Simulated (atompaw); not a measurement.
## Pseudopotential generation for silver (Ag): PAW (atompaw), PBE, scalar-relativistic.

Ag (Z = 47), PAW, made with atompaw 4.2.0.5 (PBE, scalar-relativistic). Core [Kr], reference 4d10 5s0 5p0 (charge +1). Waves: 5s (bound, empty): rc 2.75 bohr; 5s channel at -0.3 Ry: rc 2.75 bohr; 5p (bound, empty): rc 2.75 bohr; 5p channel at 3.65 Ry: rc 2.75 bohr; 4d (bound): rc 2.75 bohr; 4d channel at -0.45 Ry: rc 2.75 bohr. Local part: bessel scheme, radius 2.10 bohr. Core correction: smooth core density matched at 1.85 bohr. Augmentation charge: besselshape compensation charge, radius 2.35 bohr; PAW radius 2.75 bohr; waves and projectors: custom rrkj gramschmidtortho.

All-electron outer shells of the reference configuration (PBE, scalar-relativistic, ld1.x):

| shell | level (eV) | outermost node (bohr) | outermost maximum (bohr) |
| --- | --- | --- | --- |
| 4p | -66.82 | 0.44 | 0.88 |
| 4d | -15.64 | 0.43 | 1.04 |
| 5s | -11.29 | 1.11 | 2.37 |
| 5p | -6.30 | 1.24 | 3.08 |

(1) Estimate the cutoffs (Ry, on a coarse ladder) from which the occupation-weighted sum of valence levels, in a spherical-Bessel basis at the reference potential, stays within 10 and 1 mRy of its value at 400 Ry.

(2) Does the potential have ghost states?

(3) Is the overlap operator S = 1 + Σ q|β⟩⟨β| positive definite (Bessel basis up to 400 Ry)?

Results:

(1) 15 Ry and 21 Ry.

(2) No extra level below or beside the all-electron valence levels (s, p, d, f tested).

(3) Yes: its lowest eigenvalue is 0.09 (d channel).

The atompaw run behind this took 1.2 s of wall time on one thread (processor not recorded).
